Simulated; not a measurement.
All-electron atom: Np LXXI in [Ar] 3d5 (the NIST ground configuration). Calculated with a radial shooting solver on a logarithmic mesh with Libxc functionals: Dirac Kohn-Sham, LB94 model potential, spin-unpolarised, spherical densities, finite nucleus; open shells fill j = l - 1/2 first; Fermi nuclear charge, rms radius 5.7436 fm.

Normalised radial functions P(r) = r R(r) (large component), r in bohr:

| r | 3d3/2 |
|---|---|
| 0.0009653 | 0.0003 |
| 0.001217 | 0.0005 |
| 0.001535 | 0.0008 |
| 0.001936 | 0.0014 |
| 0.002461 | 0.0024 |
| 0.003104 | 0.0040 |
| 0.003914 | 0.0069 |
| 0.004936 | 0.0118 |
| 0.006225 | 0.0203 |
| 0.007914 | 0.0358 |
| 0.009981 | 0.0617 |
| 0.01259 | 0.1059 |
| 0.01587 | 0.1795 |
| 0.02002 | 0.2992 |
| 0.02525 | 0.4867 |
| 0.03209 | 0.7778 |
| 0.04047 | 1.1709 |
| 0.05104 | 1.6668 |
| 0.06437 | 2.2096 |
| 0.08118 | 2.6781 |
| 0.1024 | 2.9040 |
| 0.1301 | 2.7297 |
| 0.1641 | 2.1553 |
| 0.207 | 1.3670 |
| 0.261 | 0.6570 |
| 0.3292 | 0.2221 |
| 0.4151 | 0.0481 |
| 0.5278 | 0.0055 |
| 0.6656 | 0.0003 |
| 0.8394 | 0.0000 |

3d3/2: eigenvalue -8682.3 eV, 0 radial nodes, <r> = 0.125 bohr, 90 % of the charge inside 0.193 bohr.

Time and hardware: the run behind this took 0.16 s of wall time on one thread (processor not recorded).
